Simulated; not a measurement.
C2H9AlOSi, relaxed with RKS PBE-D4/def2-SVP from a rough embedded geometry. The force threshold is 0.03 eV/Å; the program also tests the step.

Total charge 0; spin multiplicity 1. The bonds changed during the relaxation, so this is another structure than the one it started from.

Start:

```xyz
14

C     0.505   -0.189   -1.394
C    -0.279    0.195   -0.218
Al   -0.981    2.027   -0.474
O     0.492    0.274    0.982
Si    0.464   -1.327    1.766
H    -0.052   -0.126   -2.370
H     0.907   -1.214   -1.322
H     1.428    0.522   -1.527
H    -1.213   -0.435   -0.178
H    -0.024    3.281   -0.660
H    -2.597    2.281   -0.506
H    -0.949   -1.604    2.142
H     1.340   -1.290    2.925
H     0.960   -2.396    0.834
```

Problem. How much energy does the relaxation release, and in how many steps? (Best estimate.)

Solution. The calculation gave: 77.32 kJ/mol, in 15 steps, 1 of them rejected.

Problem. Which bonds change most? (An estimate is asked.)

Solution. The program gave: Al3–O4 from 2.714 to 1.980 Å; C2–O4 from 1.428 to 1.546 Å; O4–Si5 from 1.783 to 1.710 Å; C1–H8 from 1.172 to 1.109 Å.

Problem. Give the relaxed structure. (An estimate is asked.)

Solution. The calculation gave: 
```xyz
14

C     0.634   -0.293   -1.754
C    -0.450    0.057   -0.766
Al   -0.824    1.846   -0.002
O     0.152    0.248    0.645
Si    0.223   -1.012    1.798
H     0.175   -0.372   -2.762
H     1.131   -1.266   -1.541
H     1.415    0.492   -1.808
H    -1.232   -0.729   -0.687
H     0.198    3.036   -0.318
H    -2.170    2.046    0.844
H    -1.163   -1.522    2.077
H     0.836   -0.412    3.027
H     1.075   -2.119    1.247
```
